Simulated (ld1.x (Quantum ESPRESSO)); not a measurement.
## Building the ultrasoft potential for magnesium (LDA (PZ), scalar-relativistic).

ld1.x (Quantum ESPRESSO) 7.5 was run on this input:

```
&input
   title='Mg', zed=12., rel=1, dft='PZ', iswitch=3,
   config='[Ne] 3s1.75 3p0.25 3d-2',
   nld=3, rlderiv=3.65, eminld=-2.0, emaxld=5.0, deld=0.02
 /
 &inputp
   pseudotype=3, tm=.true., lloc=-1, rcloc=1.95,
   nlcc=.false.,
   file_pseudopw='Mg.UPF', file_wfcaegen='ae.wfc', file_wfcncgen='nc.wfc', file_beta='beta', file_chi='chi', file_wfcusgen='us.wfc'
 /
5
3S  1  0   1.75   0.00  2.10  2.65  0.0
3S  1  0   0.00   0.75  2.10  2.65  0.0
3P  2  1   0.25   0.00  2.70  3.35  0.0
3P  2  1   0.00   1.40  2.70  3.35  0.0
3D  3  2  -2.00   0.10  2.25  2.40  0.0
 &test
   configts(1)='3s1.75 3p0.25'
 /
```

Command:

```bash
ld1.x < Mg.in > Mg.out
```

Output (shortened: banner, matrices, multipoles, cross overlaps and the repeated all-electron block are left out):

```
Program LD1 v.7.5

     !!!!!!!!!!!!!!!!!!! WARNING !!!!!!!!!!!!!!!!!!!!!!!
     Message from routine ld1_readin:
     US requires at least two energies per channel 3D
     !!!!!!!!!!!!!!!!!!!!!!!!!!!!!!!!!!!!!!!!!!!!!!!!!!!
     --------------------------- All-electron run ----------------------------

     Mg
     scalar relativistic calculation

     atomic number is 12.00
     dft =PZ   lsd =0 sic =0 latt =0  beta=0.20 tr2=1.0E-14
     Exchange-correlation= PZ
                           (   1   1   0   0   0   0   0)
     mesh =1129 r(mesh) = 100.99726 a.u. xmin = -7.00 dx = 0.01250
     1 Ry =  13.60569312 eV, c = 137.03599908

     n l     nl                  e(Ry)          e(Ha)          e(eV)
     1 0     1S 1( 2.00)       -92.1659       -46.0829     -1253.9809
     2 0     2S 1( 2.00)        -5.8672        -2.9336       -79.8276
     2 1     2P 1( 6.00)        -3.4731        -1.7366       -47.2540
     3 0     3S 1( 1.75)        -0.3717        -0.1859        -5.0576
     3 1     3P 1( 0.25)        -0.1172        -0.0586        -1.5945

     final scf error:  4.3E-15 reached in  21 iterations

     Etot =    -398.844011 Ry,    -199.422005 Ha,   -5426.549216 eV

     Ekin =     398.832580 Ry,     199.416290 Ha,    5426.393688 eV
     Encl =    -957.927385 Ry,    -478.963692 Ha,  -13033.266032 eV
     Eh   =     191.173030 Ry,      95.586515 Ha,    2601.041584 eV
     Exc  =     -30.922236 Ry,     -15.461118 Ha,    -420.718457 eV

     normalization and overlap integrals

     s(1S/1S) =  1.000000  <r> =   0.1311  <r2> =    0.0232  r(max) =   0.0854
     s(2S/2S) =  1.000000  <r> =   0.7007  <r2> =    0.5919  r(max) =   0.5502
     s(2P/2P) =  1.000000  <r> =   0.6905  <r2> =    0.6139  r(max) =   0.4796
     s(3S/3S) =  1.000000  <r> =   3.1052  <r2> =   11.3333  r(max) =   2.4970
     s(3P/3P) =  1.000000  <r> =   4.4810  <r2> =   24.1984  r(max) =   3.4559

     ------------------------ End of All-electron run ------------------------

     --------------------- Generating US pseudopotential ---------------------

      Generating local potential from pseudized AE potential:
      Matching radius rcloc =   1.9500

      Local pseudo, rcloc= 1.945 Estimated cut-off energy=     6.27 Ry

      Wfc   3S  rcut= 2.096  Using Troullier-Martins method
      Wfc-us  3S rcutus= 2.625  Estimated cut-off energy=     6.53 Ry

      Wfc   3S  rcut= 2.096  Using Troullier-Martins method
      Wfc-us  3S rcutus= 2.625  Estimated cut-off energy=     9.38 Ry

      Wfc   3P  rcut= 2.691  Using Troullier-Martins method
      Wfc-us  3P rcutus= 3.371  Estimated cut-off energy=     6.57 Ry

      Wfc   3P  rcut= 2.691  Using Troullier-Martins method
      Wfc-us  3P rcutus= 3.371  Estimated cut-off energy=    13.10 Ry

      Wfc   3D  rcut= 2.259  Using Troullier-Martins method
      Wfc-us  3D rcutus= 2.375  Estimated cut-off energy=    18.38 Ry

     ------------------- End of pseudopotential generation -------------------

     Computing logarithmic derivative in   3.65598
     Computing logarithmic derivative in   3.65598
     Computing the partial wave expansion
     R is outside the sphere for l=    0 j= 0.00
     R is outside the sphere for l=    0 j= 0.00
     R is outside the sphere for l=    1 j= 0.00
     R is outside the sphere for l=    1 j= 0.00
     R is outside the sphere for l=    2 j= 0.00

     ---------------------- Testing the pseudopotential ----------------------

     Mg
     scalar relativistic calculation

     atomic number is 12.00   valence charge is  2.00
     dft =PZ   lsd =0 sic =0 latt =0  beta=0.20 tr2=1.0E-14
     mesh =1129 r(mesh) = 100.99726 xmin = -7.00 dx = 0.01250

     n l     nl             e AE (Ry)        e PS (Ry)    De AE-PS (Ry)
     1 0     3S   1( 1.75)       -0.37172       -0.37172        0.00000
     2 1     3P   1( 0.25)       -0.11719       -0.11720        0.00000

     eps = 4.2E-17  iter =  3

     Etot =    -398.844011 Ry,    -199.422005 Ha,   -5426.549216 eV
     Etotps =    -1.607436 Ry,      -0.803718 Ha,     -21.870282 eV

     Ekin =       0.506876 Ry,       0.253438 Ha,       6.896399 eV
     Encl =      -2.999326 Ry,      -1.499663 Ha,     -40.807904 eV
     Ehrt =       1.110217 Ry,       0.555108 Ha,      15.105267 eV
     Ecxc =      -0.608036 Ry,      -0.304018 Ha,      -8.272750 eV
     Epseu=       0.382833 Ry,       0.191416 Ha,       5.208706 eV

     ---------------------- End of pseudopotential test ----------------------
```

Generation and configuration tests took about 3.5 s on one core of a shared server CPU.

Transferability test of the new file with ld1.x, input:

```
&input
   title='Mg', zed=12., rel=1, dft='PZ', iswitch=2,
   config='[Ne] 3s1.75 3p0.25 3d-2'
 /
 &test
   file_pseudo='Mg.UPF', nconf=9,
   configts(1)='3s1.75 3p0.25',
   configts(2)='3s2 3p0',
   configts(3)='3s1 3p0',
   configts(4)='3s1.5 3p0',
   configts(5)='3s1 3p1',
   configts(6)='3s0 3p1',
   configts(7)='3s0 3p2',
   configts(8)='3s1.75 3p0.25', lsdts(8)=1,
   configts(9)='3s1 3p0', lsdts(9)=1
 /
```

```bash
ld1.x < Mg.test.in > Mg.test.out
```

Pseudopotential blocks of its output, shortened (energy terms left out):

```
     ---------------------- Testing the pseudopotential ----------------------

     n l     nl             e AE (Ry)        e PS (Ry)    De AE-PS (Ry)
     1 0     3S   1( 1.75)       -0.37172       -0.37172        0.00000
     2 1     3P   1( 0.25)       -0.11719       -0.11720        0.00000

     eps = 4.2E-17  iter =  3

     Etot =    -398.844011 Ry,    -199.422005 Ha,   -5426.549216 eV
     Etotps =    -1.607436 Ry,      -0.803718 Ha,     -21.870282 eV

     ---------------------- End of pseudopotential test ----------------------

          ---------------------- Testing the pseudopotential ----------------------

     n l     nl             e AE (Ry)        e PS (Ry)    De AE-PS (Ry)
     1 0     3S   1( 2.00)       -0.35187       -0.35222        0.00035
     2 1     3P   1( 0.00)       -0.10122       -0.10117       -0.00005

     eps = 3.4E-17  iter =  9

     Etot =    -398.907132 Ry,    -199.453566 Ha,   -5427.408021 eV
     Etotps =    -1.670609 Ry,      -0.835305 Ha,     -22.729797 eV
     dEtot_ae =      -0.063121 Ry
     dEtot_ps =      -0.063173 Ry,   Delta E=       0.000052 Ry

     ---------------------- End of pseudopotential test ----------------------

          ---------------------- Testing the pseudopotential ----------------------

     n l     nl             e AE (Ry)        e PS (Ry)    De AE-PS (Ry)
     1 0     3S   1( 1.00)       -0.84725       -0.84185       -0.00539  !
     2 1     3P   1( 0.00)       -0.52653       -0.52191       -0.00462

     eps = 4.7E-15  iter =  7

     Etot =    -398.313724 Ry,    -199.156862 Ha,   -5419.334302 eV
     Etotps =    -1.078621 Ry,      -0.539310 Ha,     -14.675381 eV
     dEtot_ae =       0.530286 Ry
     dEtot_ps =       0.528816 Ry,   Delta E=       0.001471 Ry

     ---------------------- End of pseudopotential test ----------------------

          ---------------------- Testing the pseudopotential ----------------------

     n l     nl             e AE (Ry)        e PS (Ry)    De AE-PS (Ry)
     1 0     3S   1( 1.50)       -0.59033       -0.58942       -0.00091
     2 1     3P   1( 0.00)       -0.30245       -0.30175       -0.00071

     eps = 3.3E-15  iter =  7

     Etot =    -398.672518 Ry,    -199.336259 Ha,   -5424.215932 eV
     Etotps =    -1.436048 Ry,      -0.718024 Ha,     -19.538430 eV
     dEtot_ae =       0.171493 Ry
     dEtot_ps =       0.171388 Ry,   Delta E=       0.000105 Ry

     ---------------------- End of pseudopotential test ----------------------

          ---------------------- Testing the pseudopotential ----------------------

     n l     nl             e AE (Ry)        e PS (Ry)    De AE-PS (Ry)
     1 0     3S   1( 1.00)       -0.42407       -0.42286       -0.00121
     2 1     3P   1( 1.00)       -0.15650       -0.15671        0.00021

     eps = 8.1E-15  iter = 12

     Etot =    -398.648189 Ry,    -199.324095 Ha,   -5423.884925 eV
     Etotps =    -1.412108 Ry,      -0.706054 Ha,     -19.212703 eV
     dEtot_ae =       0.195822 Ry
     dEtot_ps =       0.195328 Ry,   Delta E=       0.000493 Ry

     ---------------------- End of pseudopotential test ----------------------

          ---------------------- Testing the pseudopotential ----------------------

     n l     nl             e AE (Ry)        e PS (Ry)    De AE-PS (Ry)
     1 0     3S   1( 0.00)       -0.90437       -0.89066       -0.01370  !
     2 1     3P   1( 1.00)       -0.57899       -0.57318       -0.00581  !

     eps = 6.5E-16  iter =  7

     Etot =    -397.990967 Ry,    -198.995484 Ha,   -5414.942965 eV
     Etotps =    -0.759590 Ry,      -0.379795 Ha,     -10.334742 eV
     dEtot_ae =       0.853044 Ry
     dEtot_ps =       0.847847 Ry,   Delta E=       0.005197 Ry

     ---------------------- End of pseudopotential test ----------------------

          ---------------------- Testing the pseudopotential ----------------------

     n l     nl             e AE (Ry)        e PS (Ry)    De AE-PS (Ry)
     1 0     3S   1( 0.00)       -0.48104       -0.47608       -0.00496
     2 1     3P   1( 2.00)       -0.19845       -0.19859        0.00014

     eps = 4.8E-15  iter = 10

     Etot =    -398.372835 Ry,    -199.186417 Ha,   -5420.138541 eV
     Etotps =    -1.139735 Ry,      -0.569867 Ha,     -15.506880 eV
     dEtot_ae =       0.471176 Ry
     dEtot_ps =       0.467701 Ry,   Delta E=       0.003475 Ry

     ---------------------- End of pseudopotential test ----------------------

          ---------------------- Testing the pseudopotential ----------------------

     n l     nl             e AE (Ry)        e PS (Ry)    De AE-PS (Ry)
     1 0     3S   1( 1.00)       -0.38177       -0.38309        0.00132
     2 1     3P   1( 0.25)       -0.12491       -0.12530        0.00039
     1 0     3S   2( 0.75)       -0.35841       -0.35666       -0.00176
     2 1     3P   2( 0.00)       -0.10675       -0.10614       -0.00061

     eps = 1.5E-16  iter =  8

     Etot =    -398.846592 Ry,    -199.423296 Ha,   -5426.584329 eV
     Etotps =    -1.610272 Ry,      -0.805136 Ha,     -21.908867 eV
     dEtot_ae =      -0.002581 Ry
     dEtot_ps =      -0.002836 Ry,   Delta E=       0.000255 Ry

     ---------------------- End of pseudopotential test ----------------------

          ---------------------- Testing the pseudopotential ----------------------

     n l     nl             e AE (Ry)        e PS (Ry)    De AE-PS (Ry)
     1 0     3S   1( 1.00)       -0.88168       -0.88228        0.00060
     2 1     3P   1( 0.00)       -0.55459       -0.55125       -0.00334
     1 0     3S   2( 0.00)       -0.76552       -0.69348       -0.07204  !
     2 1     3P   2( 0.00)       -0.45424       -0.41450       -0.03974  !

     eps = 3.3E-15  iter =  7

     Etot =    -398.337281 Ry,    -199.168641 Ha,   -5419.654805 eV
     Etotps =    -1.108659 Ry,      -0.554330 Ha,     -15.084080 eV
     dEtot_ae =       0.506730 Ry
     dEtot_ps =       0.498777 Ry,   Delta E=       0.007953 Ry

     ---------------------- End of pseudopotential test ----------------------
```
